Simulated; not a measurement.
Polarisabilities and homonuclear dispersion coefficients (atomic units). All-electron calculation, non-relativistic Kohn-Sham, LB94 model potential, spin-polarised, spherical densities, point nucleus; open shells are filled with parallel spins first (spin-orbit coupling, left out, can overturn this in heavy ions). Program: a radial shooting solver on a logarithmic mesh with Libxc functionals. Response by self-consistent Sternheimer equations with the Hartree and adiabatic LDA kernel. For heavy and open-shell atoms this level of theory can miss by tens of per cent. "Uncoupled" leaves out the induced potential. Quadrupole and octupole values are given only where no p, d or f shell is open. The Sternheimer factor gamma scales a distant field gradient at the nucleus by 1 - gamma.

| species | configuration | alpha1 (bohr^3) | alpha1, uncoupled | alpha2 (bohr^5) | alpha3 (bohr^7) | C6 | C8 | Sternheimer gamma | recommended alpha1 |
|---|---|---|---|---|---|---|---|---|---|
| Pa | [Rn] 5f2 6d1 7s2 | 189.4 | 380.4 | - | - | 3367 | - | - | 154 +/- 20 |
| H | 1s1 | 5.200 | 5.095 | 19.78 | 180.8 | 7.973 | 172.6 | 0.374 | 4.50711 +/- 3e-05 |
| O | [He] 2s2 2p4 | 5.003 | 6.097 | - | - | 14.63 | - | - | 5.3 +/- 0.2 |
| Cu | [Ar] 3d10 4s1 | 30.99 | 44.93 | 220.7 | 3055 | 172.9 | 6771 | -10.6 | 46.5 +/- 0.5 |

Recommended values: Schwerdtfeger and Nagle, table of static dipole polarisabilities (2023 update), measured or computed.

Beside tabulated values, note that relativity, absent from the non-relativistic runs, is large for the heavy elements.

Time and hardware: 4 timed runs behind this needed 0.1 to 11 s of wall time each, on one thread (processor not recorded).
